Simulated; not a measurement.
Born–Oppenheimer molecular dynamics of CH7BClNO (12 atoms, charge 0, multiplicity 1). It starts at the highest image of a converged band, a first-order saddle point between two minima.

Level of theory: RKS r2SCAN/def2-SVP.

- ensemble: NVE (velocity Verlet)
- time step: 0.5 fs
- steps asked: 200
- starting velocities drawn for: 100 K
- seed: 5377

First frame:

```xyz
12
Properties=species:S:1:pos:R:3
B 0.013 -0.037 0.199
N -0.056 0.167 1.721
H -0.935 -0.071 2.178
H 0.744 -0.218 2.227
O 1.238 -0.490 -0.173
H 1.345 -0.537 -1.131
C -1.316 -0.098 -0.624
H -1.748 -1.115 -0.567
H -2.064 0.617 -0.252
H -1.149 0.128 -1.689
Cl 0.254 2.569 0.411
H 0.062 1.321 1.566
```

Task: What does the run give?

Result: The run went to its last step.

| Property | Result |
| --- | --- |
| steps done | 200 |
| time covered | 100 fs |
| mean temperature over the second half | 252 K |
| spread of the potential energy over the second half | 15.2 meV per atom |
| mean potential energy of the second half above the start | -16.4 meV per atom |

The conserved energy stayed within 0.042 meV per atom of its start (net change 0.027 meV per atom), so the integration is sound. The kinetic energy rose, since the run started high on the potential surface and went downhill. A run of 0.1 ps of so small a system gives no equilibrium averages. The orbitals stay closed-shell, which can raise the energy where a bond breaks towards radicals; this wasn't checked here.

Task: What happens to the structure?

Result: Between its relaxed ends the band would form B1–Cl11, N2–H12 and break Cl11–H12. These pairs go: B1–Cl11 2.63 → 1.74 Å, N2–H12 1.17 → 1.04 Å, Cl11–H12 1.71 → 2.74 Å. In the last frame they stand as after the step (other bonds may differ from the relaxed reactants and products). It ends as one piece, CH7BClNO. Pairs count as bonded within 1.25 times the sum of covalent radii (0.12 Å more for H–H). This is one draw of velocities; another would differ in detail.

Task: How do temperature and energy run in time?

Result: 
```json
{"time (fs)": "0", "T (K)": "100", "potential energy less start (eV)": "0.000", "conserved less start (meV/atom)": "0.00"}
{"time (fs)": "3", "T (K)": "71", "potential energy less start (eV)": "0.038", "conserved less start (meV/atom)": "0.03"}
{"time (fs)": "6", "T (K)": "48", "potential energy less start (eV)": "0.068", "conserved less start (meV/atom)": "0.02"}
{"time (fs)": "9", "T (K)": "29", "potential energy less start (eV)": "0.093", "conserved less start (meV/atom)": "0.03"}
{"time (fs)": "12", "T (K)": "26", "potential energy less start (eV)": "0.096", "conserved less start (meV/atom)": "0.03"}
{"time (fs)": "15", "T (K)": "41", "potential energy less start (eV)": "0.076", "conserved less start (meV/atom)": "0.02"}
{"time (fs)": "18", "T (K)": "54", "potential energy less start (eV)": "0.060", "conserved less start (meV/atom)": "0.03"}
{"time (fs)": "21", "T (K)": "77", "potential energy less start (eV)": "0.030", "conserved less start (meV/atom)": "0.02"}
{"time (fs)": "24", "T (K)": "70", "potential energy less start (eV)": "0.039", "conserved less start (meV/atom)": "0.02"}
{"time (fs)": "27", "T (K)": "49", "potential energy less start (eV)": "0.066", "conserved less start (meV/atom)": "0.02"}
{"time (fs)": "30", "T (K)": "25", "potential energy less start (eV)": "0.097", "conserved less start (meV/atom)": "0.04"}
{"time (fs)": "33", "T (K)": "38", "potential energy less start (eV)": "0.080", "conserved less start (meV/atom)": "0.02"}
{"time (fs)": "36", "T (K)": "45", "potential energy less start (eV)": "0.071", "conserved less start (meV/atom)": "0.03"}
{"time (fs)": "39", "T (K)": "52", "potential energy less start (eV)": "0.063", "conserved less start (meV/atom)": "0.03"}
{"time (fs)": "42", "T (K)": "69", "potential energy less start (eV)": "0.041", "conserved less start (meV/atom)": "0.01"}
{"time (fs)": "45", "T (K)": "67", "potential energy less start (eV)": "0.044", "conserved less start (meV/atom)": "0.03"}
{"time (fs)": "48", "T (K)": "68", "potential energy less start (eV)": "0.041", "conserved less start (meV/atom)": "0.01"}
{"time (fs)": "51", "T (K)": "44", "potential energy less start (eV)": "0.073", "conserved less start (meV/atom)": "0.04"}
{"time (fs)": "54", "T (K)": "60", "potential energy less start (eV)": "0.052", "conserved less start (meV/atom)": "0.02"}
{"time (fs)": "57", "T (K)": "83", "potential energy less start (eV)": "0.023", "conserved less start (meV/atom)": "0.02"}
{"time (fs)": "60", "T (K)": "105", "potential energy less start (eV)": "-0.006", "conserved less start (meV/atom)": "0.03"}
{"time (fs)": "63", "T (K)": "132", "potential energy less start (eV)": "-0.042", "conserved less start (meV/atom)": "0.02"}
{"time (fs)": "66", "T (K)": "155", "potential energy less start (eV)": "-0.070", "conserved less start (meV/atom)": "0.02"}
{"time (fs)": "69", "T (K)": "173", "potential energy less start (eV)": "-0.094", "conserved less start (meV/atom)": "0.02"}
{"time (fs)": "72", "T (K)": "187", "potential energy less start (eV)": "-0.113", "conserved less start (meV/atom)": "0.03"}
{"time (fs)": "75", "T (K)": "244", "potential energy less start (eV)": "-0.186", "conserved less start (meV/atom)": "0.02"}
{"time (fs)": "78", "T (K)": "305", "potential energy less start (eV)": "-0.264", "conserved less start (meV/atom)": "0.03"}
{"time (fs)": "81", "T (K)": "369", "potential energy less start (eV)": "-0.347", "conserved less start (meV/atom)": "0.01"}
{"time (fs)": "84", "T (K)": "418", "potential energy less start (eV)": "-0.410", "conserved less start (meV/atom)": "0.02"}
{"time (fs)": "87", "T (K)": "462", "potential energy less start (eV)": "-0.467", "conserved less start (meV/atom)": "0.01"}
{"time (fs)": "90", "T (K)": "464", "potential energy less start (eV)": "-0.471", "conserved less start (meV/atom)": "0.01"}
{"time (fs)": "93", "T (K)": "418", "potential energy less start (eV)": "-0.411", "conserved less start (meV/atom)": "0.02"}
{"time (fs)": "96", "T (K)": "365", "potential energy less start (eV)": "-0.342", "conserved less start (meV/atom)": "0.01"}
{"time (fs)": "99", "T (K)": "293", "potential energy less start (eV)": "-0.249", "conserved less start (meV/atom)": "0.03"}
```

Time of the run: 6 min on 4 threads of Arm Neoverse V2, on a shared host, peak memory 0.17 GiB.
